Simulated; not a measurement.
Correlation energies from several functionals, in hartree. Species: C2+ [He] 2s2; Re2+ [Xe] 4f14 5d5; Ag [Kr] 4d10 5s1; Ra [Rn] 7s2; Tc2+ [Kr] 4d5. Method: non-relativistic Kohn-Sham, exchange-only PBE, spin-polarised, spherical densities, point nucleus; computed with a radial shooting solver on a logarithmic mesh with Libxc functionals. Every spin shell is full or empty, so the densities are truly spherical. Functionals are evaluated on that one density, not self-consistently.

functional	C2+	Re2+	Ag	Ra	Tc2+
PW92	-0.27378	-7.5855	-4.4384	-9.1799	-3.8575
PZ	-0.27352	-7.5851	-4.4359	-9.1911	-3.8495
Wigner	-0.19943	-3.8528	-2.4902	-4.7317	-2.0895
Chachiyo	-0.26794	-7.4977	-4.3782	-9.0826	-3.8007
PBEsol	-0.11769	-4.9661	-2.7970	-6.0684	-2.3919
LYP	-0.11471	-3.9363	-2.3630	-4.7541	-2.0249
P86	-0.10742	-4.9761	-2.7987	-6.1059	-2.3835
AM05	-0.24006	-7.1440	-4.1298	-8.6594	-3.5847
OP (B88)	-0.12143	-3.8523	-2.2922	-4.6585	-1.9589
TPSS	-0.097308	-4.4264	-2.4703	-5.4225	-2.1049
revTPSS	-0.10233	-4.4627	-2.5013	-5.4706	-2.1308
SCAN	-0.096135	-4.4734	-2.4737	-5.4656	-2.0973
B95	-0.11621	-5.4918	-2.9923	-6.7552	-2.5480

Cost: 5 timed runs behind this needed 0.11 to 0.41 s of wall time each (median 0.32 s), on one thread (processor not recorded).
